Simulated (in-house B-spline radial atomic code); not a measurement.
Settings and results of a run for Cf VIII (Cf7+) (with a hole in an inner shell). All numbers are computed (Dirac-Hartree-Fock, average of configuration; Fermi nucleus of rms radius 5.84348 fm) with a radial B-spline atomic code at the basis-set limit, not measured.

Command:
```bash
python run_scf.py task.json out
```
Settings (nuclear radius in fm, mass in u):
```
Z                98
configuration    1s2 2s2 2p6 3s2 3p6 3d10 4s2 4p6 4d10 4f14 5s1 5p6 5d10 5f6 6s2 6p6
hamiltonian      dirac
method           hf
spin_polarised   False
nucleus          fermi
rms_radius       5.84348
atomic_mass      251.07959
speed_of_light   137.035999084
```

Output (hartree, bohr):
```
 radial grid: 67 intervals, B-splines of order 8, outer radius 24.9351 bohr

 iter        energy (Eh)    residual
    1      -33004.024821    2.26e+00
    2      -33026.372111    7.78e-01
    3      -33032.293798    2.16e-01
    4      -33032.768883    6.67e-02
    5      -33032.817802    1.99e-02
    6      -33032.824166    6.45e-03
    7      -33032.824781    4.24e-04
    8      -33032.824785    1.39e-04
    9      -33032.824785    3.06e-06
   10      -33032.824785    4.82e-07

 total energy                    -33032.82478
 kinetic                           41896.2983
 electron-nucleus                 -86239.7823
 electron-electron                 11310.6592

 first-order corrections (not in the total)
   Gaunt                            53.0386
   retardation                      -5.5487
   frequency dependence             -1.3698
   self-energy                      44.8215
   Uehling                         -12.3765
   Wichmann-Kroll                    0.7050
   recoil                            0.0397

 orbital      occ     eigenvalue          <r>       <r^2>       <1/r>       <r^4>       r_max    small
 1s1/2      2.000     -5001.5278    0.0124004 0.000218053     137.732 1.39171e-07    0.007214  1.48e-01
 2s1/2      2.000      -968.2825    0.0511474  0.00317509     35.3542 1.82397e-05     0.04396  3.53e-02
 2p1/2      2.000      -935.0742    0.0410645   0.0021582     35.3197 1.02495e-05     0.03081  3.55e-02
 2p3/2      4.000      -741.3536    0.0521101  0.00331311     24.5176 2.16527e-05     0.04051  2.92e-02
 3s1/2      2.000      -255.9562     0.133503   0.0205732     12.7697 0.000646082      0.1245  1.22e-02
 3p1/2      2.000      -240.8036     0.125015   0.0183771     12.6757 0.000542634      0.1148  1.22e-02
 3p3/2      4.000      -195.0105     0.144711   0.0243876     9.82005 0.000934233      0.1339  1.04e-02
 3d3/2      4.000      -171.4897       0.1245   0.0182008     9.70246 0.000584723      0.1026  1.02e-02
 3d5/2      6.000      -162.6203     0.130211   0.0197821     9.16528  0.00067962      0.1075  9.78e-03
 4s1/2      2.000       -72.5553     0.288685   0.0942111      5.4627   0.0126932      0.2764  4.52e-03
 4p1/2      2.000       -65.5635     0.285787   0.0930755     5.36089   0.0126606      0.2718  4.44e-03
 4p3/2      4.000       -53.0861     0.322366    0.118075     4.41266     0.02024      0.3072  3.78e-03
 4d3/2      4.000       -42.0023     0.316922    0.115675      4.2306   0.0204725      0.2944  3.55e-03
 4d5/2      6.000       -39.7480     0.327685    0.123426     4.04248   0.0232194      0.3045  3.38e-03
 4f5/2      6.000       -25.1292     0.311981    0.113113     3.78554     0.02219      0.2557  3.02e-03
 4f7/2      8.000       -24.5194     0.317142    0.116726     3.71523   0.0235449      0.2601  2.95e-03
 5s1/2      1.000       -20.4310     0.592481    0.392662     2.45263    0.216607      0.5656  1.52e-03
 5p1/2      2.000       -17.2925       0.6087    0.415615     2.35134     0.24442      0.5772  1.43e-03
 5p3/2      4.000       -14.0966     0.683013    0.522669     1.99948    0.386191      0.6464  1.19e-03
 5d3/2      4.000        -9.6767     0.743792     0.62609     1.79549    0.579183      0.6847  9.96e-04
 5d5/2      6.000        -9.1754     0.768541    0.667996     1.72346    0.658758      0.7068  9.41e-04
 5f5/2      2.571        -4.3072     0.958031     1.06404     1.34644     1.87314      0.8151  6.08e-04
 5f7/2      3.429        -4.2269     0.974418     1.10056     1.32108     2.00425      0.8282  5.89e-04
 6s1/2      2.000        -6.0470      1.22446     1.66906     1.11397     3.87467       1.157  4.49e-04
 6p1/2      2.000        -4.9671      1.31069     1.91354     1.02512     5.12973       1.225  3.87e-04
 6p3/2      4.000        -4.2432      1.47541     2.41918    0.883537     8.14584        1.38  3.09e-04
```

Run time, properties included: 1.6 s on 1 thread of Arm Neoverse V1, with other jobs on the host.

For the Dirac Hamiltonian the kinetic term is c α·p + (β - 1)c².
